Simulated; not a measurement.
Polarisabilities and homonuclear dispersion coefficients (atomic units). All-electron calculation, scalar-relativistic Kohn-Sham, LB94 model potential, spin-unpolarised, spherical densities, finite nucleus; Fermi nuclear charge, rms radius of each element as measured or else 0.836 A^(1/3) + 0.57 fm. Program: a radial shooting solver on a logarithmic mesh with Libxc functionals. Response by self-consistent Sternheimer equations with the Hartree and adiabatic LDA kernel, the relativistic mass of each level held fixed and spin-orbit coupling left out. For heavy and open-shell atoms this level of theory can miss by tens of per cent. "Uncoupled" leaves out the induced potential. Quadrupole and octupole values are given only where no p, d or f shell is open.

| species | configuration | alpha1 (bohr^3) | alpha1, uncoupled | alpha2 (bohr^5) | alpha3 (bohr^7) | C6 | C8 | recommended alpha1 |
|---|---|---|---|---|---|---|---|---|
| Bh | [Rn] 5f14 6d5 7s2 | 44.13 | 91.51 | - | - | 538.9 | - | 38 +/- 4 |
| Lu | [Xe] 4f14 5d1 6s2 | 87.48 | 164.3 | - | - | 1047 | - | 137 +/- 7 |
| He | [He] | 1.390 | 1.524 | 2.562 | 11.08 | 1.468 | 14.69 | 1.38375 +/- 2e-05 |
| Sc3+ | [Ar] | 2.204 | 3.496 | 3.732 | 13.28 | 5.894 | 58.66 | - |
| Tc2+ | [Kr] 4d5 | 8.815 | 13.00 | - | - | 47.44 | - | - |
| Bh+ | [Rn] 5f14 6d4 7s2 | 27.96 | 53.91 | - | - | 291.8 | - | - |

Recommended values: Schwerdtfeger and Nagle, table of static dipole polarisabilities (2023 update), measured or computed.

Beside tabulated values, note that spin-unpolarised runs miss the spin-polarisation part of the exchange energy of open shells.

Time and hardware: 6 timed runs behind this needed 0.08 to 4.8 s of wall time each (median 0.79 s), on one thread (processor not recorded).
